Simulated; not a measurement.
Bk, configuration [Rn] 5f8 6d1 7s1 7p1 (not the ground configuration). Calculated with a radial shooting solver on a logarithmic mesh with Libxc functionals: Dirac Kohn-Sham, BLYP, spin-unpolarised, spherical densities, finite nucleus; open shells fill j = l - 1/2 first; Fermi nuclear charge, rms radius 5.82 fm (estimated from 0.836 A^(1/3) + 0.57 fm).

X-ray form factor f0, the Fourier transform of the density (f0(0) = 97):

sin(theta)/lambda (1/angstrom),f0 (electrons)
0.05,95.230
0.1,91.325
0.15,86.815
0.2,82.136
0.25,77.469
0.3,72.989
0.4,65.011
0.5,58.438
0.6,52.991
0.8,44.393
1,37.893
1.25,31.640
1.5,26.631
2,19.335

The run behind this needed 0.21 s on one thread (processor not recorded).
